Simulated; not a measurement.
Question: Cm, 96 electrons, occupied as [Rn] 5f7 6d1 7s2. Method: Dirac Kohn-Sham, PBE, spin-unpolarised, spherical densities, finite nucleus; open shells fill j = l - 1/2 first; Fermi nuclear charge, rms radius 5.8153 fm; computed with a radial shooting solver on a logarithmic mesh with Libxc functionals. Some entries of the table are withheld. Estimate them.

orbital,occ.,eigenvalue (hartree),<r^2> (bohr^2),<1/r> (bohr^-1)
1s1/2,2,-4717.173,0.0002319,132.4
2s1/2,2,-895.6346,0.003390,33.81
2p1/2,2,-866.0288,0.002309,(1)
2p3/2,4,-691.8728,0.003469,(2)
3s1/2,2,-229.2476,0.02196,12.25
3p1/2,2,-215.4950,0.01961,12.17
3p3/2,4,-174.9210,0.02568,9.547
3d3/2,4,-153.0468,0.01916,9.451
3d5/2,6,-145.0178,0.02076,8.946
4s1/2,2,-59.92383,0.1009,(3)
4p1/2,2,-53.59260,0.09998,5.149
4p3/2,4,-42.78770,0.1265,4.251
4d3/2,4,(4),0.1245,4.075
4d5/2,6,(5),0.1327,3.898
4f5/2,6,-17.45870,0.1232,3.647
4f7/2,8,-16.93003,0.1271,3.580
5s1/2,2,-13.62236,0.4220,2.363
5p1/2,2,-11.07541,0.4534,2.252
5p3/2,4,-8.38728,0.5738,1.914
5d3/2,4,-4.64022,0.7086,1.694
5d5/2,6,-4.23874,0.7591,1.625
6s1/2,2,-2.02594,2.038,0.9937
6p1/2,2,-1.27301,2.549,0.8812
6p3/2,4,-0.84005,3.508,0.7333
5f5/2,6,-0.25427,1.850,1.100
5f7/2,1,-0.20357,2.001,1.066
7s1/2,2,-0.16305,16.87,0.3254
6d3/2,1,-0.08235,11.65,0.4276
6d5/2,0,-0.06202,14.13,0.3911

Answer: 
(1) 2p1/2 <1/r> (bohr^-1): 33.83
(2) 2p3/2 <1/r> (bohr^-1): 23.94
(3) 4s1/2 <1/r> (bohr^-1): 5.255
(4) 4d3/2 eigenvalue (hartree): -32.69919
(5) 4d5/2 eigenvalue (hartree): -30.74104

The calculation behind this needed 0.2 s on one thread (processor not recorded).
